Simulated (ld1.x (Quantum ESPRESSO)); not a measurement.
## BP86 TM dataset for Sn (Z = 50), fully relativistic all-electron reference.

* Element: Sn (Z = 50)
* Generator: ld1.x (Quantum ESPRESSO) 7.5
* Type: norm-conserving Troullier–Martins (Kleinman–Bylander form)
* Functional: BP86
* Relativity: fully relativistic
* Frozen core: [Ar] 3d10 4s2
* Valence charge: 20
* Reference configuration: 4p6 4d10 5s2 5p0.5 (charge +1.5)
* Partial waves: 4p (bound): rc 0.95 bohr; 4d (bound): rc 1.25 bohr; 5s (bound): rc 1.95 bohr
* Local potential: the s channel
* Core correction: Bessel-smoothed model core inside 0.95 bohr

Open shells are filled in proportion to 2j + 1 (rel_dist='average').

Occupied shells without a wave of their own: 5p. They enter only through the test configuration that unscreens the potential, and ld1.x also counts them in the model core charge.

All-electron outer shells of the reference configuration (BP86, scalar-relativistic, ld1.x):

```csv
shell,level (eV),outermost node (bohr),outermost maximum (bohr)
4s,-146.61,0.40,0.74
4p,-102.37,0.41,0.79
4d,-38.46,0.39,0.88
5s,-22.06,0.98,1.97
5p,-14.10,1.08,2.37
```

What the tests gave:

* Cutoffs needed: 200 Ry and 260 Ry (the cutoffs (Ry, on a coarse ladder) from which the occupation-weighted sum of valence levels, in a spherical-Bessel basis at the reference potential, stays within 10 and 1 mRy of its value at 400 Ry)
* Ghost test: no extra level below or beside the all-electron valence levels (p1/2, p3/2, d3/2, d5/2, s, f tested) (spherical-Bessel basis up to 400 Ry, 20 bohr box)
* Largest excitation error: -4211 meV (all-electron minus pseudo) for 4p5 4d10 5s2 5p2, out of 7 test configurations

The potential misses its own reference levels by up to 2.4 eV, so it is not fit for use. ld1.x takes every shell without a wave as core, so the model core holds the 5p electrons as well and exchange and correlation see them twice. This cancels in the reference configuration, but the file is broken for other ones, and its errors say nothing about a proper core correction.

Generation and tests took about 1.6 s on one core of a shared server CPU.
